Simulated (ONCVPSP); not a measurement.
# revPBE ONCV dataset for chromium (Cr), scalar-relativistic all-electron reference.

```json
{
  "Element": "chromium",
  "Generator": "ONCVPSP 4.0.1",
  "Type": "optimised norm-conserving Vanderbilt (ONCV)",
  "Functional": "revPBE",
  "Relativity": "scalar-relativistic",
  "Frozen core": "[Ne]",
  "Valence charge": "14",
  "Reference configuration": "3s2 3p6 3d5 4s1",
  "Partial waves": "3s+4s: rc 1.40 bohr, ncon 5, nbas 8, qcut 6.8 1/bohr, 2 projectors; 3p: rc 1.40 bohr, ncon 4, nbas 8, qcut 11.2 1/bohr, 3 projectors, debl 0.3 Ha; 3d: rc 1.70 bohr, ncon 3, nbas 7, qcut 7.9 1/bohr, 2 projectors, debl 2.4 Ha",
  "Local potential": "polynomial inside 1.15 bohr (lpopt 3, dvloc0 0 Ha)",
  "Core correction": "none"
}
```

In the p channel the program set the typed energies aside and used -1.670, 0.250, 0.550 Ha.

All-electron outer shells of the reference configuration (revPBE, scalar-relativistic, ld1.x):

```json
{"shell": "2p", "level (eV)": "-560.63", "outermost node (bohr)": "–", "outermost maximum (bohr)": "0.20"}
{"shell": "3s", "level (eV)": "-74.03", "outermost node (bohr)": "0.36", "outermost maximum (bohr)": "0.78"}
{"shell": "3p", "level (eV)": "-45.43", "outermost node (bohr)": "0.33", "outermost maximum (bohr)": "0.80"}
{"shell": "4s", "level (eV)": "-3.93", "outermost node (bohr)": "1.12", "outermost maximum (bohr)": "2.78"}
{"shell": "3d", "level (eV)": "-2.85", "outermost node (bohr)": "–", "outermost maximum (bohr)": "0.84"}
```

Problem. Does the generator finish with these settings?

Solution. Yes, a potential is produced and its reference levels are reproduced.

Problem. Estimate the cutoffs (Ha) at which the residual kinetic energy of the hardest occupied pseudo-wave falls to 1 and 0.1 mHa per electron.

Solution. 37 Ha and 80 Ha.

Problem. What does a ghost test show?

Solution. No bound ghost flagged; no localised positive-energy state flagged.

Problem. Which valence shell sets the plane-wave cutoff?

Solution. 3s: 37 Ha for 1 mHa per electron, against 28 Ha for 3p.

Its largest configuration-test error is +5.5 meV (3s2 3p6 3d5 4s0). 1 of 4 tests not solved or not reliable.

Timing: the ONCVPSP run behind this needed 3.9 s of wall time on one thread (processor not recorded).
